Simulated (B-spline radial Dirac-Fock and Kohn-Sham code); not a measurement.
Magnetic form factor of the 6d shell of Hs

System: atomic hassium, configuration 1s2 2s2 2p6 3s2 3p6 3d10 4s2 4p6 4d10 4f14 5s2 5p6 5d10 5f14 6s2 6p6 6d7 7s1 (not the ground configuration).

Input file task.json (cfg lists n, l and occupation; rrms is the nuclear radius in fm):

```json
{"items": [{
  "Z": 108,
  "q": 0,
  "cfg": [[1, 0, 2], [2, 0, 2], [2, 1, 6], [3, 0, 2], [3, 1, 6], [3, 2, 10], [4, 0, 2], [4, 1, 6], [4, 2, 10], [4, 3, 14], [5, 0, 2], [5, 1, 6], [5, 2, 10], [5, 3, 14], [6, 0, 2], [6, 1, 6], [6, 2, 7], [7, 0, 1]],
  "A": 269,
  "rrms": 5.9666,
  "do": ["scatter"],
  "s": [0.0, 0.05, 0.1, 0.15, 0.2, 0.25, 0.3, 0.35, 0.4, 0.45, 0.5, 0.6, 0.7, 0.8, 0.9, 1.0, 1.1, 1.2, 1.4, 1.6, 1.8, 2.0, 2.5, 3.0, 3.5, 4.0, 5.0, 6.0],
  "pz": [0, 0.1, 0.2, 0.3, 0.4, 0.5, 0.6, 0.8, 1.0, 1.2, 1.4, 1.6, 1.8, 2.0, 2.5, 3.0, 4.0, 5.0, 7.0, 10.0, 15.0, 20.0, 30.0, 40.0, 60.0, 100.0],
  "hv_scatter": [1000, 8047.8, 10000, 30000, 50000, 200000, 500000, 1000000]
}]}
```

Command: `python xray_run.py task.json out`

Model: Dirac-Fock densities. Program: a B-spline atomic structure program. ⟨j_K⟩ is the integral of the 6d radial density with the spherical Bessel function j_K(4πsr), s = sin θ/λ.

```
s (Å⁻¹)     ⟨j0⟩     ⟨j2⟩     ⟨j4⟩
      0   1.0000   0.0000   0.0000
   0.05   0.9067   0.0364   0.0007
    0.1   0.6819   0.1154   0.0082
   0.15   0.4307   0.1842   0.0278
    0.2   0.2248   0.2154   0.0549
   0.25   0.0861   0.2099   0.0808
    0.3   0.0076   0.1806   0.0994
   0.35  -0.0274   0.1408   0.1084
    0.4  -0.0352   0.1002   0.1084
   0.45  -0.0286   0.0646   0.1013
    0.5  -0.0163   0.0365   0.0895
    0.6   0.0070   0.0033   0.0604
    0.7   0.0184  -0.0067   0.0334
    0.8   0.0190  -0.0047   0.0142
    0.9   0.0138   0.0012   0.0031
      1   0.0074   0.0064  -0.0015
    1.1   0.0021   0.0093  -0.0020
    1.2  -0.0010   0.0099  -0.0003
    1.4  -0.0020   0.0069   0.0040
    1.6   0.0003   0.0026   0.0060
```

Radial moments of the shell: ⟨r²⟩ = 5.367, ⟨r⁴⟩ = 57.78, ⟨r⁶⟩ = 1184 in powers of bohr.

Values without a named source are computed, but for edge energies of neutral atoms, which are taken from tables.
